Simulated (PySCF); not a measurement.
Isomers of C4H15NSSi2, mass 165.046 u with the commonest isotopes. Method used: PBE0/pcSseg-1 in PySCF (dipole) on a GFN2-xTB geometry, gas phase. One conformer each, none proved a minimum here; rigid rotors.

Question: Order these by rotational constant B, largest first.
A. `[CH3:1][C:2]([CH3:3])([CH3:4])[S:5][SiH2:6][NH:7][SiH3:8]` with C2–S5–Si6–N7 -168°, S5–Si6–N7–Si8 -175°
B. `[CH3:1][CH2:2][Si@@H:3]([S:4][SiH3:5])[N:6]([CH3:7])[CH3:8]` with C1–C2–Si3–S4 147°, C2–Si3–S4–Si5 50°, C2–Si3–N6–C7 44°
C. `[CH3:1][S:2][C@@H:3]([CH3:4])[Si@@H:5]([CH3:6])[SiH2:7][NH2:8]` with C1–S2–C3–C4 80°, S2–C3–Si5–C6 176°, C3–Si5–Si7–N8 75°, Si5–Si7–N8–H -43° and 178°
D. `[CH3:1][S:2][Si@@H:3]([SiH3:4])[NH:5][CH:6]([CH3:7])[CH3:8]` with C1–S2–Si3–Si4 -49°, S2–Si3–N5–C6 -173°, Si3–N5–C6–C7 -87°
E. `[CH3:1][CH2:2][CH2:3][NH:4][Si@H:5]([SiH3:6])[S:7][CH3:8]` with C1–C2–C3–N4 -61°, C2–C3–N4–Si5 -76°, C3–N4–Si5–Si6 -58°, N4–Si5–S7–C8 180°

Answer: B (867.1 MHz), C (797.1 MHz), D (711.7 MHz), E (668.7 MHz), A (468.2 MHz).

Question: Order these by out-of-plane moment Σ m c² = (Ia + Ib − Ic)/2, smallest first.
A. `[CH3:1][CH2:2][CH2:3][NH:4][Si@H:5]([SiH3:6])[S:7][CH3:8]` with C1–C2–C3–N4 -61°, C2–C3–N4–Si5 -76°, C3–N4–Si5–Si6 -58°, N4–Si5–S7–C8 180°
B. `[CH3:1][S:2][C@@H:3]([CH3:4])[Si@@H:5]([CH3:6])[SiH2:7][NH2:8]` with C1–S2–C3–C4 80°, S2–C3–Si5–C6 176°, C3–Si5–Si7–N8 75°, Si5–Si7–N8–H -43° and 178°
C. `[CH3:1][CH2:2][Si@@H:3]([S:4][SiH3:5])[N:6]([CH3:7])[CH3:8]` with C1–C2–Si3–S4 147°, C2–Si3–S4–Si5 50°, C2–Si3–N6–C7 44°
D. `[CH3:1][S:2][Si@@H:3]([SiH3:4])[NH:5][CH:6]([CH3:7])[CH3:8]` with C1–S2–Si3–Si4 -49°, S2–Si3–N5–C6 -173°, Si3–N5–C6–C7 -87°
E. `[CH3:1][C:2]([CH3:3])([CH3:4])[S:5][SiH2:6][NH:7][SiH3:8]` with C2–S5–Si6–N7 -168°, S5–Si6–N7–Si8 -175°

Answer: A (51.36 u·Å²), E (62.03 u·Å²), B (73.36 u·Å²), C (100.97 u·Å²), D (117.97 u·Å²).

Question: Order these by radius of gyration √(Σ m r²/M), largest first.
A. `[CH3:1][CH2:2][Si@@H:3]([S:4][SiH3:5])[N:6]([CH3:7])[CH3:8]` with C1–C2–Si3–S4 147°, C2–Si3–S4–Si5 50°, C2–Si3–N6–C7 44°
B. `[CH3:1][S:2][C@@H:3]([CH3:4])[Si@@H:5]([CH3:6])[SiH2:7][NH2:8]` with C1–S2–C3–C4 80°, S2–C3–Si5–C6 176°, C3–Si5–Si7–N8 75°, Si5–Si7–N8–H -43° and 178°
C. `[CH3:1][CH2:2][CH2:3][NH:4][Si@H:5]([SiH3:6])[S:7][CH3:8]` with C1–C2–C3–N4 -61°, C2–C3–N4–Si5 -76°, C3–N4–Si5–Si6 -58°, N4–Si5–S7–C8 180°
D. `[CH3:1][C:2]([CH3:3])([CH3:4])[S:5][SiH2:6][NH:7][SiH3:8]` with C2–S5–Si6–N7 -168°, S5–Si6–N7–Si8 -175°
E. `[CH3:1][S:2][Si@@H:3]([SiH3:4])[NH:5][CH:6]([CH3:7])[CH3:8]` with C1–S2–Si3–Si4 -49°, S2–Si3–N5–C6 -173°, Si3–N5–C6–C7 -87°

Answer: D (2.665 Å), C (2.512 Å), E (2.401 Å), B (2.366 Å), A (2.296 Å).

```csv
SMILES,point group,Ia (u·Å²),Ib (u·Å²),Ic (u·Å²),κ,μa (D),μb (D),μc (D)
CCCN[Si@H]([SiH3])SC,C1,337.18,755.81,990.27,-0.68,0.87,0.35,0.96
CS[Si@@H]([SiH3])NC(C)C,C1,359.42,710.08,833.57,-0.74,1.95,0.12,1.19
CC(C)(C)S[SiH2]N[SiH3],C1,154.90,1079.51,1110.36,-0.99,0.85,0.67,0.07
CC[Si@@H](S[SiH3])N(C)C,C1,388.08,582.82,768.96,-0.35,1.77,0.20,1.83
CS[C@@H](C)[Si@@H](C)[SiH2]N,C1,363.05,634.04,850.37,-0.49,1.42,0.91,0.78
```

Timing: 5 timed runs behind this (PBE0/pcSseg-1 NMR shielding; inputs of 23 atoms) took 58 s to 2.6 min of wall time each (median 96 s), on one thread of various Arm Neoverse and Intel Xeon processors. The hosts were shared with other jobs.
